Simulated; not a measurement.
Reactions of CH7BGe (`B[CH2][GeH3]`).

Calculated with an electronic-structure code (gas phase, PBE0-D4/def2-TZVP geometries, no zero-point term in ΔE). CBS: MP2 limit from def2 TZ/QZ plus the TZ coupled-cluster correction, frozen cores. This one scheme is used for every species. Double bonds are as drawn, so ΔE can hold a change between cis and trans. For Ge, Se outer-core shells are correlated without core-valence functions, which leaves a few kJ/mol of doubt a bond. Scalar relativity is left out up to krypton. One conformer a species, not always the lowest.

Order these by ΔE at CCSD(T)/CBS, lowest first. (An estimate is asked.)
A. `B[CH2][GeH3]` + `C/N=C/O` → `BCO/C=N/C` + GeH₄
B. `B[CH2][GeH3]` + `C[Si](O)(O)O` → `BO[Si](C)(O)O` + `[CH3][GeH3]`
C. `B[CH2][GeH3]` + `C[SeH]` → `B[Se]C` + `[CH3][GeH3]`
D. `B[CH2][GeH3]` + `N[SiH](O)F` → `O[SiH](F)[NH][GeH3]` + `BC`

B (-27.0 kcal/mol), C (-19.1 kcal/mol), D (-0.3 kcal/mol), A (+23.0 kcal/mol).

Largest T1 diagnostic: 0.013, for `C/N=C/O`.

Wall times of runs on species here: PBE0-D4/def2-TZVP vibrational analysis (10 runs), 17 s to 3.3 min each. They ran on 2 to 4 threads of various AMD EPYC, Arm Neoverse and Intel Xeon processors (where recorded), plus one NVIDIA H100 GPU for one of the runs. Some shared hosts and GPUs; development build.
